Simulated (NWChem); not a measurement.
```json
[
 {"": "A", "SMILES": "[NH2][Zn][I]", "formula": "ZnNH2I", "geometry optimised at": "PBE0/def2-SVP"},
 {"": "B", "SMILES": "[F][InH2]", "formula": "InH2F", "geometry optimised at": "PBE-D3(BJ)/def2-SVP"},
 {"": "C", "SMILES": "[NH2][Sn][I]", "formula": "SnNH2I, singlet", "geometry optimised at": "PBE0/def2-SVP"},
 {"": "D", "SMILES": "[ZnH][SeH]", "formula": "ZnH2Se", "geometry optimised at": "PBE-D3(BJ)/def2-SVP"}
]
```

**Question.** Rank by static isotropic polarisability, lowest first, as NWChem gives it at BHandHLYP/def2-SVPD; def2 core potentials past Kr. Flexible species stand in one conformer each, which need not be the lowest.

**Answer.** B (35.1 bohr³), D (55.7 bohr³), A (66.6 bohr³), C (90.1 bohr³)
